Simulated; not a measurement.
Reactions of C$_{2}$H$_{6}$AlNO, SMILES `[CH3][Al]([NH2])[CH]=O`.

Gas-phase electronic energies from the program, PBE0-D4/def2-TZVP geometries. CCSD(T)/CBS is the MP2 limit (def2-TZVPP, def2-QZVPP) plus CCSD(T) − MP2 in def2-TZVPP, frozen cores. This one scheme is used for every species, atoms too. DFT in def2-TZVPP. B3LYP here is the variant with VWN-RPA as its local correlation; programs differ in this. Open shells (•) are unrestricted, without spin–orbit coupling. Spin–orbit coupling would lower the free atoms: a little for Al, C, O. For Br outer-core shells are correlated without core-valence functions, so the limit isn't a true one: a few kJ/mol of doubt a bond, and 10 to 20 or more in all where bonds break to atoms. Scalar relativity is left out up to krypton. One conformer a species, not always the lowest.

| reaction | CCSD(T)/CBS(def2) (kcal/mol) |
| --- | --- |
| `[CH3][Al]([NH2])[CH]=O` + HBr → `[CH3][Al]([NH2])[Br]` + `C=O` | ? |
| `[CH3][Al]([NH2])[CH]=O` + H₂O → `[NH2][Al]([OH])[CH]=O` + CH₄ | -33.3 |
| `[CH3][Al]([NH2])[CH]=O` + `BrC(Br)Br` → `CC(Br)(Br)Br` + `[NH2][AlH][CH]=O` | 6.2 |
| `[CH3][Al]([NH2])[CH]=O` + H₂O → `[CH3][Al]([NH2])[OH]` + `C=O` | ? |
| `[CH3][Al]([NH2])[CH]=O` + `[AlH3]` → `[CH3][Al]([NH2])[AlH2]` + `C=O` | -4.4 |
| `[CH3][Al]([NH2])[CH]=O` → `[NH2][AlH][CH]=O` + `[CH2]` (triplet) | 114.9 |
| `[CH3][Al]([NH2])[CH]=O` → Al• + 2 C• + 6 H• + N• + O• | 984.0 |
| `[CH3][Al]([NH2])[CH]=O` + H₂S → `[CH3][Al]([NH2])[SH]` + `C=O` | ? |
| `[CH3][Al]([NH2])[CH]=O` + NH₃ → `[CH3][Al]([NH2])[NH2]` + `C=O` | -24.1 |
| `[CH3][Al]([NH2])[CH]=O` + H₂ → `[CH3][AlH][CH]=O` + NH₃ | 20.1 |

Q: Fill in the missing values. (Best estimate.)

A: Computed: `[CH3][Al]([NH2])[CH]=O` + HBr → `[CH3][Al]([NH2])[Br]` + `C=O`: -45.2 kcal/mol; `[CH3][Al]([NH2])[CH]=O` + H₂O → `[CH3][Al]([NH2])[OH]` + `C=O`: -35.9 kcal/mol; `[CH3][Al]([NH2])[CH]=O` + H₂S → `[CH3][Al]([NH2])[SH]` + `C=O`: -31.5 kcal/mol.

Largest T1 diagnostic: 0.018, for Al•.

Wall times of runs on species here (2 to 11 atoms): PBE0-D4/def2-TZVPP single point (20 runs), 0.05 to 13 s each on 2 to 4 threads; PBE0-D4/def2-TZVP vibrational analysis (19 runs), 0.15 s to 3.5 min each on 2 to 4 threads, plus one NVIDIA H100 GPU for one of the runs. They ran on various AMD EPYC, Arm Neoverse and Intel Xeon processors (where recorded). Some hosts and some GPUs were shared, so the times are rough. The program was a development build.
